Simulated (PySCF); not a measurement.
## Computed structure and properties of [Lu(MeCN)]3+

System: [Lu(MeCN)]3+ (singlet in the valence; each metal's 4f electrons, 14 of them, lie in its core potential, out of spins and levels); start: template (C3v). Method: PySCF 2.14.0, RKS PBE0, Lu lcecp-1-SVP with ECP60, N def2-SVP, C def2-SVP, H def2-SVP; non-relativistic Hamiltonian with scalar-relativistic core potentials where named; density fitting; no spin-orbit coupling.

Input of the relaxation:

```python
mol = gto.M(atom='''
Lu     0.00001     0.00000    -0.71627
N     -0.00003    -0.00000     1.72873
C     -0.00005    -0.00000     2.88873
C     -0.00007    -0.00000     4.34873
H     -1.02775     0.00001     4.71202
H      0.51376    -0.89000     4.71204
H      0.51377     0.88999     4.71204''',
    basis={'Lu': 'lcecp-1-SVP', 'N': 'def2-SVP', 'C': 'def2-SVP', 'H': 'def2-SVP'},
    ecp={'Lu': 'lcecp-1-SVP'},
    charge=3, spin=0)
mf = dft.RKS(mol, xc='PBE0')
mf.grids.atom_grid = (50, 194)  # f atoms: unpruned, at least (60, 302)
mf = mf.density_fit()  # fitting sets: Lu AutoAux, N def2-universal-JKFIT, C def2-universal-JKFIT, H def2-universal-JKFIT
mf.conv_tol = 1e-08; mf.max_cycle = 55
mf.kernel(dm0)  # dm0: converged density of the start geometry
# quasi-Newton relaxation in Cartesian coordinates to a largest gradient under 0.00045 Eh/bohr, steps kept in the point group
```

Run from Python with OMP_NUM_THREADS=2; the lines above give its settings. Where DIIS fails, smearing, a level shift and second-order steps follow.
It took 18 s on 2 threads of Arm Neoverse V1, with other jobs on the host, from the converged density of the start.

Course of the relaxation:

```tsv
step	energy above end (eV)	largest force component within the symmetry (eV/Å)
0	0.9096	5.226
1	0.3925	2.761
2	0.0912	2.955
3	0.0154	0.709
4	0.0008	0.155
5	0.0000	0.027
6	0.0000	0.005
```

Relaxed geometry (C3v):

```xyz
7

Lu    0.0000    0.0000   -0.3862
N     0.0000    0.0000    1.6815
C    -0.0001    0.0000    2.8716
C    -0.0001    0.0000    4.2678
H    -1.0507    0.0000    4.6505
H     0.5252   -0.9098    4.6505
H     0.5252    0.9098    4.6505
```

```
      contact      Å
Lu1–N2 (MeCN)  2.068
```

On the finer grid (75, 302):

```yaml
HOMO: -24.49 eV
LUMO: -18.98 eV
Dipole_about_the_centre_of_mass: 6.97 D
Set_of_Mulliken_populations_of_Lu1_outside_the_core_potential: s 2.12, p 6.07, d 0.50, f 0.03
D3_BJ_dispersion_energy_not_in_the_energies: -0.136 eV
```

```csv
atom,Mulliken (e),Löwdin (e),spin (e)
Lu1,2.29,2.16,0.00
N2,-0.19,-0.11,0.00
C3,0.18,0.43,0.00
C4,-0.04,-0.01,0.00
H5,0.26,0.18,0.00
H6,0.26,0.18,0.00
H7,0.26,0.18,0.00
```

The 4f levels lie in the core potential and are missing.

A rough frequency check found all modes real, so this is a minimum.

Taking off one MeCN (charge 0, singlet; the rest: singlet) in vacuum, both parts rigid, costs 8.19 eV; the small basis without counterpoise inflates it. Parting with an electron moved from the ligand to the metal can be far cheaper, even downhill.

Rigid scan of MeCN along the line from its metal:

distance to N2 (Å), energy (eV) and a bar:
```
     1.77      1.380 ##############################
     1.87      0.526 ###########
     1.97      0.113 ##
     2.07      0.000 
     2.17      0.085 ##
     2.27      0.298 ######
     2.47      0.923 ####################
```

One start shape was tried, so this needn't be the lowest isomer.

An lcecp potential fixes the number of 4f electrons, so in runs with it no electron can move into or out of that shell.
